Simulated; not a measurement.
Consider the redistribution: `CN([SiH3])[SiH2]O` + `C[CH2][GeH3]` → `CC[SiH2]O` + `C[N]([SiH3])[GeH3]`.

Computed with an electronic-structure code on PBE0-D4/def2-TZVP structures; ΔE is electronic, products minus reactants. CBS: MP2 limit from def2 TZ/QZ plus the TZ coupled-cluster correction, frozen cores. For Ge outer-core shells are correlated without core-valence functions, which leaves a few kJ/mol of doubt a bond. Scalar relativity is left out up to krypton. Each species was taken in one conformer, which may not be the lowest.

`CN([SiH3])[SiH2]O`:

Z-matrix (Å, degrees):
```
C
N 1 1.461
H 1 1.095 2 111.0
H 1 1.094 2 110.6 3 -118.7
H 1 1.096 2 112.4 3 120.6
Si 2 1.730 1 116.0 3 -47.9
Si 2 1.719 1 119.4 3 139.7
H 6 1.483 2 108.5 1 179.4
H 6 1.490 2 109.8 1 58.6
H 6 1.491 2 111.6 1 -59.9
O 7 1.648 2 116.0 1 84.5
H 7 1.477 2 108.4 1 -158.6
H 7 1.489 2 106.0 1 -36.3
H 11 0.958 7 118.2 2 -75.3
```

`C[CH2][GeH3]`:

```xyz
11

C     0.347    1.394    0.133
C     0.673   -0.024   -0.313
Ge   -0.764   -1.300    0.078
H     0.171    1.445    1.211
H     1.165    2.083   -0.097
H    -0.550    1.774   -0.362
H     1.581   -0.387    0.176
H     0.863   -0.059   -1.389
H    -2.060   -0.870   -0.637
H    -1.038   -1.337    1.593
H    -0.388   -2.717   -0.391
```

`CC[SiH2]O`:

Z-matrix (Å, degrees):
```
C
C 1 1.526
H 1 1.094 2 111.5
H 1 1.093 2 111.3 3 -120.0
H 1 1.093 2 111.8 3 120.2
Si 2 1.868 1 113.6 3 58.5
H 2 1.096 1 110.5 3 -179.4
H 2 1.097 1 110.5 3 -62.4
O 6 1.653 2 112.4 1 59.9
H 6 1.494 2 108.7 1 -61.8
H 6 1.484 2 110.7 1 177.7
H 9 0.957 6 117.6 2 -78.7
```

`C[N]([SiH3])[GeH3]`:

```xyz
13

C    -0.134   -1.451   -0.443
N    -0.074   -0.096    0.086
Si   -1.451    0.914   -0.106
Ge    1.597    0.507    0.566
H     0.467   -2.138    0.164
H    -1.162   -1.828   -0.422
H     0.223   -1.523   -1.479
H    -1.220    2.165    0.662
H    -2.660    0.206    0.403
H    -1.736    1.280   -1.526
H     2.195   -0.523    1.543
H     1.435    1.883    1.222
H     2.518    0.605   -0.670
```

| species | HF/CBS(def2) energy (Eh) |
| --- | --- |
| `CN([SiH3])[SiH2]O` | -750.50525 |
| `C[CH2][GeH3]` | -2155.83463 |
| `CC[SiH2]O` | -444.33896 |
| `C[N]([SiH3])[GeH3]` | -2461.98212 |

Task: Work out ΔE.

Result: ΔE = (-444.33896) + (-2461.98212) − (-750.50525) − (-2155.83463) = 0.01880 Eh = +49.4 kJ/mol. CCSD(T)/CBS gives +53.7 kJ/mol.

Largest T1 diagnostic among the species: 0.011.

Wall times of runs on species here (11 to 14 atoms): PBE0-D4/def2-TZVP relaxation (4 runs), 13 s to 3 min each on 2 to 4 threads, plus one NVIDIA H100 GPU for one of the runs; PBE0-D4/def2-TZVP vibrational analysis (3 runs), 65 s to 9.5 min each on 4 threads. They ran on various AMD EPYC, Arm Neoverse and Intel Xeon processors. The hosts and some GPUs were shared, and the program was a development build.
